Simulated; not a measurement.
Species: neutral meitnerium. Configuration: [Rn] 5f11.5 6d9 7s2 7p0.5 (fractional occupations, a model configuration). Calculated with a radial shooting solver on a logarithmic mesh with Libxc functionals: non-relativistic Kohn-Sham, BLYP, spin-polarised, spherical densities, point nucleus; open shells are filled with parallel spins first (spin-orbit coupling, left out, can overturn this in heavy ions); relativity is left out, which matters for an element this heavy.

Radial electron density D(r) = 4 pi r^2 rho(r):

r (bohr),D(r) (e/bohr),spin D(r)
0.0005464,3.131,0
0.0007585,5.760,0
0.001061,10.56,0
0.001473,18.60,1.44e-07
0.002045,31.65,5.70e-07
0.002862,51.90,0.00000213
0.003973,78.63,0.00000728
0.00556,109.5,0.0000245
0.007718,134.2,0.0000769
0.0108,142.6,0.000241
0.01499,135.7,0.000734
0.02081,138.5,0.00231
0.02912,174.7,0.00783
0.04043,208.6,0.0257
0.05657,193.8,0.0825
0.07853,190.4,0.246
0.1099,211.1,0.696
0.1526,164.4,1.39
0.2118,163.6,1.27
0.2963,132.2,0.0267
0.4114,65.36,1.52
0.5757,69.73,4.48
0.7991,37.08,3.42
1.118,20.89,1.62
1.552,12.75,0.870
2.155,4.771,0.387
3.016,1.645,0.186
4.186,0.5984,0.123
5.858,0.1473,0.0574
8.132,0.02155,0.0143
11.38,0.001649,0.00149

D(r) has 5 maxima, at r = 0.0105, 0.0428, 0.106, 0.233, 0.540 bohr, and minima at 0.0173, 0.0685, 0.178, 0.428 bohr, inside which lie 1.88, 11.40, 31.70, 61.85 electrons.

The calculation behind this needed 0.28 s on one thread (processor not recorded).
